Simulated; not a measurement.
Results of a calculation; reference values are marked as such.
Sc V, configuration [Ne] 3s2 3p5. Code: a radial shooting solver on a logarithmic mesh with Libxc functionals. Model: scalar-relativistic Kohn-Sham, r2SCAN, spin-polarised, spherical densities, finite nucleus; open shells are filled with parallel spins first; meta-GGA in the generalised Kohn-Sham scheme; Fermi nuclear charge, rms radius 3.5459 fm.

Local quantities along the radius. ELF = 1/(1 + alpha^2) is the electron localisation function; alpha = (tau - tau_W)/tau_unif compares the Pauli kinetic energy density with that of the uniform gas (summed over spins). tau is taken from the large components.

r (bohr)	ELF	alpha
0.004858	1.000	0.01495
0.006176	1.000	0.01597
0.007851	1.000	0.01746
0.009901	1.000	0.01956
0.01259	0.999	0.02276
0.016	0.999	0.02768
0.02034	0.999	0.03557
0.02565	0.998	0.04840
0.03261	0.995	0.07241
0.04146	0.986	0.1201
0.0527	0.952	0.2239
0.06646	0.831	0.4516
0.08449	0.525	0.9518
0.1074	0.281	1.598
0.1365	0.299	1.531
0.1722	0.538	0.9270
0.2189	0.774	0.5411
0.2783	0.852	0.4167
0.3538	0.796	0.5055
0.4461	0.409	1.201
0.5672	0.108	2.874
0.721	0.384	1.267
0.9166	0.831	0.4506
1.156	0.883	0.3634
1.469	0.806	0.4899
1.868	0.515	0.9714
2.375	0.105	2.916
2.995	0.006	13.21
3.807	0.000	109.5

On this mesh the ELF has minima near r = 0.12, 0.57 bohr, which separate the shells, and maxima near 0.28 (0.85), 1.2 (0.88).

The run behind this took 0.12 s (wall time) on one thread (processor not recorded).
